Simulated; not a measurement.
Two structures, one formula

The two ends of one reaction step of CH$_{7}$NSSi, singlet (PBE0-D4/def2-TZVP).

A:

| atom | x (Å) | y (Å) | z (Å) |
| --- | --- | --- | --- |
| Si1 | 0.4974 | -0.0588 | -0.1471 |
| S2 | 0.0198 | -1.1207 | -1.9649 |
| N3 | 0.6147 | 1.6189 | -0.4716 |
| H4 | -0.2010 | 2.1370 | -0.7580 |
| H5 | 1.8342 | -0.4959 | 0.3321 |
| C6 | -0.8166 | -0.3847 | 1.1276 |
| H7 | -0.1233 | -2.3194 | -1.3741 |
| H8 | 1.4430 | 1.9809 | -0.9164 |
| H9 | -0.9158 | -1.4552 | 1.3222 |
| H10 | -0.5658 | 0.1157 | 2.0663 |
| H11 | -1.7868 | -0.0177 | 0.7837 |

B:

```xyz
11
angstrom
Si 0.5655 0.3902 0.3582
S -0.0802 -1.1371 -1.8661
N 0.1808 1.8750 -0.0975
H 0.8161 -0.4433 -2.5852
H 1.9234 -0.2387 0.3810
C -0.6256 -0.5463 1.4283
H -1.0249 -0.1985 -2.0477
H 0.8492 2.4775 -0.5568
H -0.5281 -1.6263 1.3001
H -0.4262 -0.3116 2.4779
H -1.6500 -0.2408 1.2076
```

Computed with an electronic-structure code (basis: def2-TZVPP); correlated methods freeze the cores. B3LYP uses VWN-RPA correlation.

Task: Which structure is lower at CCSD(T), and by how much? (An estimate is asked for; the value comes from the calculation.)

Result: The calculation gives: A, by 2.692 eV (electronic energy, against the other). By their contacts, A is CH₇NSSi ([CH3][SiH]([NH2])[SH]) and B is a complex of CH₅NSi ([CH3][SiH][NH]) + H₂S.

All methods give the same order:

| method | E(B) − E(A) (eV) |
| --- | --- |
| SPW92 | 2.626 |
| PBE-D4 | 2.505 |
| BLYP-D4 | 2.377 |
| r2SCAN-D4 | 2.672 |
| B97M-V | 2.698 |
| PBE0-D4 | 2.743 |
| B3LYP-D4 | 2.595 |
| r2SCAN0-D4 | 2.831 |
| BHLYP-D4 | 2.844 |
| CAM-B3LYP-D4 | 2.726 |
| wB97X-V | 2.795 |
| wB97M-V | 2.711 |
| B2PLYP | 2.650 |
| PBE-QIDH | 2.853 |
| RPA on PBE | 2.563 |
| HF | 3.044 |
| MP2 | 2.712 |
| CCSD | 2.772 |
| CCSD(T) | 2.692 |

T1 diagnostic: at most 0.015.

Labels in which every atom is bracketed show which atoms are joined, not bond orders.

For scale, one of the runs: CCSD(T)/def2-TZVPP, 244 basis functions, launched by `dft run in.yaml --threads 4 --pin off --events-out ev --progress --plain --max-ram 9574MiB`. The run took 68 s on 4 CPU threads of an Arm Neoverse V2 (shared host), with 4.6 GiB of host memory at its peak.
